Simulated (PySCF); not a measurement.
C₃H₈N (SMILES [CH2]C(C)N), doublet, geometry from GFN2-xTB. Base run: PBE0/6-31G (PySCF).

Here is a job for PySCF.
```python
from pyscf import gto, scf, dft, solvent

mol = gto.Mole()
mol.atom = '''
    C    -0.62353845    1.28745272    0.14572848
    C    -0.01895542   -0.03717465    0.39342341
    C     1.43021444   -0.12030881   -0.07550985
    N    -0.79494498   -1.07368365   -0.32291365
    H    -0.42272115    1.79522761   -0.77993953
    H    -1.47099901    1.61285578    0.71974945
    H    -0.07895861   -0.29950011    1.45596588
    H     2.04974001    0.55918584    0.50313105
    H     1.50212398    0.15140109   -1.12652452
    H     1.79860892   -1.13472064    0.04825150
    H    -0.77592825   -0.88702140   -1.32112560
    H    -1.76357450   -1.06145809   -0.02096494
'''
mol.basis = '6-31g'
mol.spin = 1
mol.verbose = 4
mol.build()

mf = dft.UKS(mol)
mf.xc = 'pbe0'
mf.kernel()
mf.analyze()
```

The base run was repeated with changes; each row names its change, and settings that it needs were set with it.

```csv
change,ΔE vs base (kcal/mol),dipole (D)
base,0.000,1.31
model = IEF-PCM; solvent = n-hexane; r_probe = 0.5,-0.64,1.38
model = IEF-PCM; solvent = n-hexane; vdw_scale = 1.1,-2.42,1.44
model = IEF-PCM; solvent = n-hexane; lebedev_order = 41,-1.76,1.42
model = IEF-PCM; solvent = n-hexane; lebedev_order = 11,-1.70,1.42
model = C-PCM; solvent = n-hexane,-2.36,1.47
model = IEF-PCM; solvent = dichloromethane,-4.32,1.62
model = ddCOSMO; solvent = n-hexane,-1.55,1.44
model = COSMO; solvent = n-hexane,-1.85,1.43
model = IEF-PCM; solvent = n-hexane; vdw_scale = 1.4,-0.96,1.39
model = IEF-PCM; solvent = methanol,-5.01,1.68
model = SS(V)PE; solvent = n-hexane,-1.75,1.42
```

The base is the gas phase, so ΔE is the electrostatic part of solvation at a fixed geometry, without cavity and dispersion terms.

Open shells are given as the SCF converged; they aren't shown to be the lowest states, and a large step between rows can be another state.
